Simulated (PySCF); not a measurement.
**Correlation energy of Ca (calcium, neutral)**

[Ar] 3d2, high-spin 3F determinant (an excited configuration). Computed with PySCF 2.14 in aug-cc-pVTZ-X2C (7s6p4d2f, 59 functions), with the spin-free X2C one-electron Hamiltonian (Gaussian nucleus). Frozen: [Ar]; 2 electrons correlated.

With two correlated electrons CCSD is exact within the correlated space (frozen core and kept virtual orbitals).

```csv
level,correlation energy (mhartree)
CCSD,-16.22
```

Diagnostics: T1 = 0.047, D1 = 0.0658, largest double amplitude 0.127.

T1 exceeds 0.03, a sign that the reference determinant is poor.

Cost of the coupled-cluster step: of the order of 3 core-seconds, for 2 correlated electrons.
